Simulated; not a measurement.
```yaml
crystal:
  periodic: [false, false, false]
  atoms:
    - {symbol: C, position_ang: [-1.887354, -2.995516, 0.131378]}
    - {symbol: C, position_ang: [-0.537487, -2.799529, 0.299027]}
    - {symbol: C, position_ang: [-0.158606, -1.419424, 0.167834]}
    - {symbol: C, position_ang: [-1.273689, -0.584634, -0.104662]}
    - {symbol: S, position_ang: [-2.748871, -1.515805, -0.191482]}
    - {symbol: C, position_ang: [-1.145977, 0.823990, -0.275472]}
    - {symbol: C, position_ang: [-2.144318, 1.820026, -0.552358]}
    - {symbol: C, position_ang: [-1.616859, 3.085596, -0.646069]}
    - {symbol: S, position_ang: [0.108182, 3.117194, -0.402655]}
    - {symbol: C, position_ang: [0.152032, 1.387399, -0.164597]}
    - {symbol: C, position_ang: [1.304663, 0.595401, 0.107211]}
    - {symbol: C, position_ang: [2.681829, 0.979492, 0.253225]}
    - {symbol: C, position_ang: [3.504168, -0.090049, 0.514952]}
    - {symbol: S, position_ang: [2.640654, -1.601353, 0.594340]}
    - {symbol: C, position_ang: [1.121728, -0.802795, 0.268889]}
    - {symbol: H, position_ang: [-2.441643, -3.940676, 0.178889]}
    - {symbol: H, position_ang: [0.169690, -3.612751, 0.510119]}
    - {symbol: H, position_ang: [-3.213028, 1.599902, -0.676437]}
    - {symbol: H, position_ang: [-2.148378, 4.023449, -0.847909]}
    - {symbol: H, position_ang: [3.043357, 2.012796, 0.166192]}
    - {symbol: H, position_ang: [4.589919, -0.082733, 0.669585]}
basis:
  gaussian: {orbitals: def2-TZVP}
magnetization: {spin_polarized: true, initial_magnetization: 2}
hamiltonian: {xc: pbe0, dispersion: d4}
scf: {omitted_lower_state_checks: [starts]}
output: {orbitals: {seedname: orbitals}}
```

```sh
$ dft run in.yaml --threads 4 --pin off --events-out ev --progress --plain --max-ram 6963MiB
```

Task: Does this run fit into the memory that it is given?

Result: No. It has 519 basis functions, and the program plans for 9 GiB where 7 GiB are given.

Cost: the PBE0-D4/def2-TZVP single point behind this (21 atoms in its input) lasted 17 s of wall time on 4 threads of Arm Neoverse V1. The host was shared with other jobs. The program was a development build.
